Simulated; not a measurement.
All-electron atom: the antimony ion Sb4+ in [Kr] 4d10 5s1. Method: scalar-relativistic Kohn-Sham, HCTH/407, spin-polarised, spherical densities, finite nucleus; open shells are filled with parallel spins first (spin-orbit coupling, left out, can overturn this in heavy ions); Fermi nuclear charge, rms radius 4.6802 fm; computed with a radial shooting solver on a logarithmic mesh with Libxc functionals.

Local quantities along the radius. ELF = 1/(1 + alpha^2) is the electron localisation function; alpha = (tau - tau_W)/tau_unif compares the Pauli kinetic energy density with that of the uniform gas (summed over spins); s = |grad rho|/(2 (3 pi^2)^(1/3) rho^(4/3)) is the reduced gradient; 4 pi r^2 rho is in e/bohr. tau is taken from the large components.

r (bohr)	ELF	alpha	s	4 pi r^2 rho
0.002582	0.999	0.02583	0.5505	8.338
0.002982	0.999	0.02711	0.5353	10.46
0.003417	0.999	0.02867	0.5245	12.88
0.003914	0.999	0.03065	0.5169	15.75
0.004485	0.999	0.03318	0.5125	19.13
0.005179	0.999	0.03663	0.5111	23.28
0.005934	0.998	0.04085	0.5130	27.75
0.006798	0.998	0.04636	0.5181	32.71
0.007851	0.997	0.05412	0.5271	38.39
0.008995	0.996	0.06406	0.5393	44.01
0.01031	0.994	0.07767	0.5552	49.63
0.0119	0.990	0.09807	0.5765	55.24
0.01363	0.984	0.1260	0.6009	59.83
0.01562	0.973	0.1670	0.6292	63.34
0.01804	0.948	0.2331	0.6623	65.52
0.02067	0.902	0.3291	0.6938	65.91
0.02368	0.816	0.4748	0.7198	64.75
0.02735	0.670	0.7025	0.7297	62.27
0.03133	0.507	0.9870	0.7067	59.55
0.0359	0.378	1.282	0.6382	57.54
0.04146	0.318	1.463	0.5199	57.41
0.0475	0.338	1.398	0.3990	60.02
0.05441	0.428	1.157	0.3130	65.35
0.06284	0.566	0.8753	0.2823	72.92
0.072	0.682	0.6836	0.3026	79.88
0.08249	0.745	0.5853	0.3535	84.25
0.0945	0.749	0.5788	0.4199	84.13
0.1091	0.679	0.6876	0.4893	78.77
0.125	0.536	0.9308	0.5253	70.62
0.1433	0.381	1.274	0.4903	62.97
0.1654	0.318	1.465	0.3653	59.24
0.1895	0.387	1.258	0.2484	61.19
0.2172	0.548	0.9086	0.2175	66.37
0.2508	0.699	0.6555	0.2736	70.20
0.2873	0.763	0.5575	0.3767	67.61
0.3292	0.745	0.5853	0.5112	57.74
0.3802	0.594	0.8259	0.6647	42.75
0.4356	0.327	1.436	0.7262	29.97
0.499	0.187	2.086	0.5396	22.83
0.5763	0.285	1.584	0.2463	21.88
0.6603	0.563	0.8809	0.1946	24.07
0.7564	0.738	0.5958	0.2849	25.34
0.8736	0.773	0.5417	0.4254	23.39
1.001	0.730	0.6085	0.5754	18.83
1.147	0.625	0.7740	0.7457	13.38
1.324	0.464	1.075	0.9540	8.307
1.517	0.320	1.458	1.173	4.895
1.738	0.238	1.790	1.403	2.761
1.991	0.223	1.867	1.678	1.524
2.3	0.251	1.728	2.178	0.7747
2.635	0.285	1.584	3.078	0.3655
3.019	0.326	1.439	4.548	0.1474
3.486	0.370	1.304	7.228	0.04748
3.994	0.367	1.313	12.39	0.01320
4.576	0.284	1.589	23.81	0.002756
5.285	0.140	2.477	53.75	0.0003574

On this mesh the ELF has minima near r = 0.041, 0.17, 0.50, 2.0 bohr, which separate the shells, and maxima near 0.095 (0.75), 0.29 (0.76), 0.87 (0.77), 3.5 (0.37).

Self-consistent cycle (total energy in hartree, residual of the potential): 1: -6470.023266, 1e+01; 2: -6478.827153, 7e+00; 3: -6481.894420, 5e-01; 4: -6481.926332, 4e-01; 5: -6481.940375, 4e-02; 6: -6481.941147, 2e-03; 7: -6481.941217, 2e-03; 8: -6481.941226, 3e-04; 9: -6481.941224, 7e-05; 10: -6481.941224, 3e-05; 11: -6481.941224, 2e-05; 12: -6481.941224, 2e-05; 13: -6481.941224, 2e-06; 14: -6481.941224, 5e-07; 15: -6481.941224, 1e-07; 16: -6481.941224, 2e-07; 17: -6481.941224, 3e-07; 18: -6481.941224, 2e-07; 19: -6481.941224, 2e-07; 20: -6481.941224, 1e-07; 21: -6481.941224, 1e-07; 22: -6481.941224, 1e-07; 23: -6481.941224, 6e-08; 24: -6481.941224, 9e-09.

Timing: the calculation behind this took 0.3 s of wall time on one thread of Arm Neoverse V1. The host was shared, so the time is rough.
